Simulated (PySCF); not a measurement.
Species: C₄H₃F₃N₂S.
Structure used (PBE0-D3(BJ)/def2-TZVP), in Å, numbered top down from 1:
```
atom  x, y, z in Å
N1     2.772   -0.126    0.083
C2     1.456    0.171   -0.105
N3     0.482   -0.568    0.326
C4    -0.715    0.022    0.047
C5    -1.970   -0.677    0.465
F6    -2.014   -0.868    1.787
F7    -2.084   -1.879   -0.111
F8    -3.051    0.036    0.124
C9    -0.682    1.208   -0.604
S10    0.954    1.645   -0.886
H11    2.942   -1.079    0.359
H12    3.437    0.254   -0.569
H13   -1.503    1.828   -0.923
```

Computed with PySCF at wB97X-D/pcSseg-2, non-relativistic, on one gas-phase PBE0-D3(BJ)/def2-TZVP geometry that isn't relaxed in the solvent. The solvent is an IEF-PCM continuum (cavity from Bondi-type radii × 1.2). Only the electrostatic response of the medium enters.

Gas phase at wB97X-D/pcSseg-2: HOMO -8.54 eV, LUMO 0.95 eV, dipole 4.46 D.

Q: What does the continuum do to the energy, the frontier levels and the dipole at wB97X-D/pcSseg-2 in chloroform?

A: 
```tsv
solvent	ε	E(solvent) − E(gas) (kcal/mol)	polarisation term (kcal/mol)	distortion of the solute (kcal/mol)	HOMO (eV)	LUMO (eV)	dipole (D)
chloroform	4.711	-6.27	-7.10	0.83	-8.36	1.10	5.39
```

The polarisation term is half the interaction of the solute with the surface charges that it induces; the rest is the cost of distorting the solute's density. The sum is the electrostatic part of solvation alone.

Q: Which radius a makes the point-dipole formula ΔE = −[(ε − 1)/(2ε + 1)]·μ²/a³ give the value in chloroform, with the gas-phase dipole?

A: μ = 1.755 au and |ΔE| = 0.01000 Eh give a = 2.53 Å; the farthest nucleus lies 3.49 Å from the centroid of the nuclei, so such a sphere wouldn't even hold the nuclei. The formula assumes a rigid point dipole at the centre of a sphere.

Q: Give the dipole vector in the frame of the coordinates (D, pointing from negative to positive charge), gas and chloroform.

A: Gas (3.64, 1.66, -1.97), solvent (4.30, 2.14, -2.44). Its length changes by +21 % and its direction by 2°.

Note: wB97X-D ran without an empirical dispersion term, which enters the total energy and its gradient alone.

Of two timed runs behind this (wB97X-D/pcSseg-2 NMR shielding; inputs of 13 atoms), the shorter needed 65 s of wall time and the longer 69 s, on 2 threads of AMD EPYC 7B13. The hosts were shared with other jobs.
